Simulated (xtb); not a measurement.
F$_{6}$Re, charge +1, triplet, at a GFN2-xTB geometry of the parent state (such geometries of metal compounds can be far from the true shape) (the multiplicity is a formal guess); GFN1-xTB (xtb).

Here is a job for xtb.
```
$ xtb mol.xyz --gfn 1 --chrg 1 --uhf 2 --json

# file mol.xyz
7

Re     0.00000000    -0.00000000     0.00000000
F      1.10905314    -0.46150799    -1.35505160
F     -1.10905314     0.46150799     1.35505160
F     -1.11122240     0.75995228    -1.16831620
F     -0.88020309    -1.57166272    -0.18512734
F      0.88020309     1.57166272     0.18512734
F      1.11122240    -0.75995228     1.16831620
```

Output, abridged:

```
   ID    Z sym.   atoms
    1   75 Re     1
    2    9 F      2-7

           -------------------------------------------------
          |                Calculation Setup                |
           -------------------------------------------------

           -------------------------------------------------
          |                 G F N 1 - x T B                 |
           -------------------------------------------------

          ...................................................
          :                      SETUP                      :
          :.................................................:
          :  # basis functions                  34          :
          :  # atomic orbitals                  33          :
          :  # shells                           15          :
          :  # electrons                        48          :
          :  # halogen bonds                     0          :
          :  max. iterations                   250          :
          :  Hamiltonian                  GFN1-xTB          :
          :  restarted?                      false          :
          :  GBSA solvation                  false          :
          :  PC potential                    false          :
          :  electronic temp.          300.0000000     K    :
          :  accuracy                    1.0000000          :
          :  -> integral cutoff          0.2500000E+02      :
          :  -> integral neglect         0.1000000E-07      :
          :  -> SCF convergence          0.1000000E-05 Eh   :
          :  -> wf. convergence          0.2000000E-04 e    :
          :  Broyden damping             0.4000000          :
          :  net charge                          1          :
          :  unpaired electrons                  2          :
          ...................................................

 iter      E             dE          RMSdq      gap      omega  full diag
   1    -32.2349970 -0.322350E+02  0.652E+00    0.12       0.0  T
   2    -31.4466953  0.788302E+00  0.111E+01    0.00       1.0  T
   3    -32.2988999 -0.852205E+00  0.372E+00    0.19       1.0  T
   4    -32.2063774  0.925225E-01  0.397E+00    0.00       1.0  T
   5    -32.3030737 -0.966963E-01  0.238E+00    0.00       1.0  T
   6    -32.3762400 -0.731663E-01  0.447E-01    0.09       1.0  T
   7    -32.3779173 -0.167734E-02  0.265E-01    0.09       1.0  T
   8    -32.3773663  0.551041E-03  0.324E-01    0.11       1.0  T
[...]
         :: total energy             -32.357192973891 Eh    ::
[...]
        28                         -0.5560162             -15.1300
        29                         -0.5350176             -14.5586
        30                         -0.3321692              -9.0388
        31                         -0.3304549              -8.9921
        32                         -0.3304549              -8.9921
        33                          0.1026668               2.7937
      -------------------------------------------------------------
                  HL-Gap            0.0036807 Eh            0.1002 eV
             Fermi-level           -0.8372219 Eh          -22.7820 eV

  Mulliken/CM5 charges         n(s)   n(p)   n(d)
     1Re    1.36752  2.00018   0.580  0.783  4.269
     2F    -0.06069 -0.16364   1.825  5.235  0.000
     3F    -0.06069 -0.16364   1.825  5.235  0.000
     4F    -0.06238 -0.17281   1.822  5.241  0.000
     5F    -0.06069 -0.16364   1.825  5.235  0.000
     6F    -0.06069 -0.16364   1.825  5.235  0.000
     7F    -0.06238 -0.17281   1.822  5.241  0.000

Wiberg/Mayer (AO) data.
largest (>0.10) Wiberg bond orders for each atom

 ---------------------------------------------------------------------------
     #   Z sym  total        # sym  WBO       # sym  WBO       # sym  WBO
 ---------------------------------------------------------------------------
     1  75 Re   6.165 --     4 F    1.110     7 F    1.110     6 F    0.986
                             5 F    0.986     3 F    0.986     2 F    0.986
     2   9 F    1.285 --     1 Re   0.986     3 F    0.223
     3   9 F    1.285 --     1 Re   0.986     2 F    0.223
     4   9 F    1.413 --     1 Re   1.110     7 F    0.190
     5   9 F    1.285 --     1 Re   0.986     6 F    0.223
     6   9 F    1.285 --     1 Re   0.986     5 F    0.223
     7   9 F    1.413 --     1 Re   1.110     4 F    0.190
 ---------------------------------------------------------------------------

Topologies differ in total number of bonds
Writing topology from bond orders to xtbtopo.mol

 dipole moment from electron density (au)
     X       Y       Z
  -0.0000   0.0000  -0.0000  total (Debye):    0.000

           -------------------------------------------------
          | TOTAL ENERGY              -32.357192973891 Eh   |
          | GRADIENT NORM               0.028357496842 Eh/α |
          | HOMO-LUMO GAP               0.100156686092 eV   |
           -------------------------------------------------

normal termination of xtb
```
